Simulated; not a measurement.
The numbers below are computed, except where a source is named.
All-electron atom: Rn47+ in [Kr] 4d1 5d2 (not the ground configuration). Code: a radial shooting solver on a logarithmic mesh with Libxc functionals. Model: scalar-relativistic Kohn-Sham, exchange-only LDA, spin-polarised, spherical densities, finite nucleus; open shells are filled with parallel spins first (spin-orbit coupling, left out, can overturn this in heavy ions); Fermi nuclear charge, rms radius 5.6915 fm.

Radial electron density D(r) = 4 pi r^2 rho(r):

| r (bohr) | D(r) (e/bohr) | spin D(r) |
|---|---|---|
| 0.001624 | 29.81 | -0.000466 |
| 0.002097 | 40.90 | -0.000631 |
| 0.002709 | 54.77 | -0.000834 |
| 0.0035 | 71.10 | -0.00106 |
| 0.004521 | 88.70 | -0.00130 |
| 0.005839 | 105.2 | -0.00152 |
| 0.007543 | 117.4 | -0.00163 |
| 0.009744 | 121.9 | -0.00142 |
| 0.01259 | 118.1 | -0.0000137 |
| 0.01626 | 110.4 | 0.00605 |
| 0.021 | 109.1 | 0.0285 |
| 0.02713 | 123.5 | 0.101 |
| 0.03477 | 148.4 | 0.294 |
| 0.04491 | 164.2 | 0.753 |
| 0.05801 | 151.0 | 1.59 |
| 0.07494 | 126.1 | 2.60 |
| 0.0968 | 128.9 | 2.90 |
| 0.125 | 147.7 | 1.58 |
| 0.1615 | 124.0 | 0.0514 |
| 0.2086 | 69.94 | 1.82 |
| 0.2695 | 48.65 | 5.28 |
| 0.3482 | 40.39 | 4.25 |
| 0.4497 | 19.12 | 3.18 |
| 0.5809 | 7.988 | 5.40 |
| 0.7504 | 3.454 | 3.33 |
| 0.9694 | 0.5454 | 0.544 |
| 1.252 | 0.01952 | 0.0195 |
| 1.617 | 0.0001116 | 0.000112 |

D(r) has 3 maxima, at r = 0.00974, 0.0456, 0.128 bohr, and minima at 0.0191, 0.0831 bohr, inside which lie 1.85, 10.85 electrons.

Run time: the calculation behind this took 0.27 s (wall time) on one thread of Arm Neoverse N1. The host was shared, so the time is rough.
